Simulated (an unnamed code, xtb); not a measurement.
## CFSiSn−: where a starting geometry ends

The starting geometry of this gas-phase singlet has its atoms placed at random.

```yaml
atoms:
  - { symbol: C, position_ang: [-0.6932, 1.7321, 0.0200] }
  - { symbol: F, position_ang: [-0.3071, 0.9894, 1.0772] }
  - { symbol: Si, position_ang: [0.3129, 0.3274, -0.0446] }
  - { symbol: Sn, position_ang: [-1.8659, -0.2673, -0.3468] }
```

Problem. One run relaxed it with r2SCAN-D4/def2-SVPD. What is a likely outcome?

Solution. It ends as `F[Si-]=[C]=[Sn]`. Distances that change by over a tenth: C1–Sn4 (2.35 → 1.95 Å), F2–Si3 (1.44 → 1.72 Å). Contacts that open: C1–F2 (1.35 → 2.80 Å), Si3–Sn4 (2.28 → 3.67 Å).

The energy falls by 8.92 eV over 16 steps:

```json
{"step": "1", "E − E(last) (eV)": "8.924"}
{"step": "3", "E − E(last) (eV)": "3.867"}
{"step": "4", "E − E(last) (eV)": "2.846"}
{"step": "6", "E − E(last) (eV)": "0.808"}
{"step": "8", "E − E(last) (eV)": "0.065"}
{"step": "9", "E − E(last) (eV)": "0.031"}
{"step": "11", "E − E(last) (eV)": "0.008"}
{"step": "13", "E − E(last) (eV)": "0.001"}
{"step": "14", "E − E(last) (eV)": "0.000"}
{"step": "16", "E − E(last) (eV)": "0.000"}
```

Final geometry (Å):

```yaml
atoms:
  - { symbol: C, position_ang: [-1.1239, 0.5561, -0.1523] }
  - { symbol: F, position_ang: [0.6979, 1.2947, 1.8425] }
  - { symbol: Si, position_ang: [0.5986, 0.8315, 0.1902] }
  - { symbol: Sn, position_ang: [-2.7259, 0.0993, -1.1746] }
```

From the same start GFN2-xTB reaches the same bonding as this run.

From so rough a start the end depends on the optimiser's path, so another program may land elsewhere. No frequencies were run, so the end isn't proven a minimum. Atoms past krypton carry core potentials, without spin–orbit terms. Run with the unnamed code, 2.5 min on 1 thread of AMD EPYC (Zen 3) (shared host).
